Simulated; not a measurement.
Values are calculated unless marked as measured or tabulated.
Species: Cn. Configuration: [Rn] 5f14 6d10 7s2 (a chosen configuration; the ground configuration is not known). Code: a radial shooting solver on a logarithmic mesh with Libxc functionals. Model: non-relativistic Kohn-Sham, PBE, spin-polarised, spherical densities, point nucleus; relativity is left out, which matters for an element this heavy.

Normalised radial functions P(r) = r R(r), r in bohr:

r	6p
0.001178	0.0022
0.001622	0.0040
0.002233	0.0073
0.003076	0.0133
0.004236	0.0235
0.00588	0.0412
0.008097	0.0687
0.01115	0.1085
0.01536	0.1585
0.02115	0.2058
0.02912	0.2183
0.04043	0.1456
0.05568	-0.0346
0.07667	-0.2467
0.1056	-0.2791
0.1454	0.0232
0.2019	0.3929
0.278	0.2207
0.3828	-0.4083
0.5272	-0.5175
0.726	0.2645
1.008	1.0099
1.388	0.9559
1.911	0.4837
2.632	0.1411
3.625	0.0223
5.032	0.0015
6.929	0.0000
9.543	0.0000

6p: eigenvalue -52.569 eV, 4 radial nodes at r = 0.0529, 0.143, 0.313, 0.664 bohr, <r> = 1.26 bohr, 90 % of the charge inside 1.80 bohr.

Timing: the run behind this needed 0.42 s (wall time) on one thread (processor not recorded).
